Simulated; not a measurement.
The numbers below are computed, except where a source is named.
The tellurium ion Te4+, 48 electrons, occupied as [Ar] 3d10 4s2 4p5.5 4d10 5s2 5p0.5 (fractional occupations, a model configuration). Level of theory: scalar-relativistic Kohn-Sham, PBE, spin-unpolarised, spherical densities, point nucleus (a radial shooting solver on a logarithmic mesh with Libxc functionals).

Radial electron density D(r) = 4 pi r^2 rho(r):

```
   r/bohr * D(r) (the largest magnitude, 86.9, reaches the edge; | marks zero)
 0.002738 |     *
 0.003187 |       *
 0.003681 |         *
 0.004285 |           *
 0.004949 |              *
 0.005761 |                 *
 0.006707 |                    *
 0.007746 |                        *
 0.009017 |                            *
  0.01041 |                                *
  0.01212 |                                    *
  0.01411 |                                       *
   0.0163 |                                         *
  0.01898 |                                          *
  0.02191 |                                         *
  0.02551 |                                        *
   0.0297 |                                      *
   0.0343 |                                    *
  0.03993 |                                    *
  0.04611 |                                      *
  0.05368 |                                          *
    0.062 |                                               *
  0.07218 |                                                    *
  0.08403 |                                                      *
  0.09704 |                                                     *
    0.113 |                                                *
   0.1305 |                                          *
   0.1519 |                                      *
   0.1768 |                                      *
   0.2042 |                                         *
   0.2377 |                                             *
   0.2745 |                                            *
   0.3196 |                                     *
   0.3691 |                           *
   0.4297 |                  *
   0.5003 |              *
   0.5777 |              *
   0.6726 |               *
   0.7768 |               *
   0.9043 |             *
    1.053 |         *
    1.216 |     *
    1.415 |   *
    1.635 |  *
    1.903 | *
    2.215 |*
    2.558 |*
    2.978 *
     3.44 *
    4.004 *
    4.625 *
    5.384 *
```

D(r) has 4 maxima, at r = 0.0194, 0.0861, 0.249, 0.723 bohr, and minima at 0.0381, 0.165, 0.529 bohr, inside which lie 1.99, 11.23, 28.96 electrons.

Run time: the calculation behind this needed 0.14 s of wall time on one thread (processor not recorded).
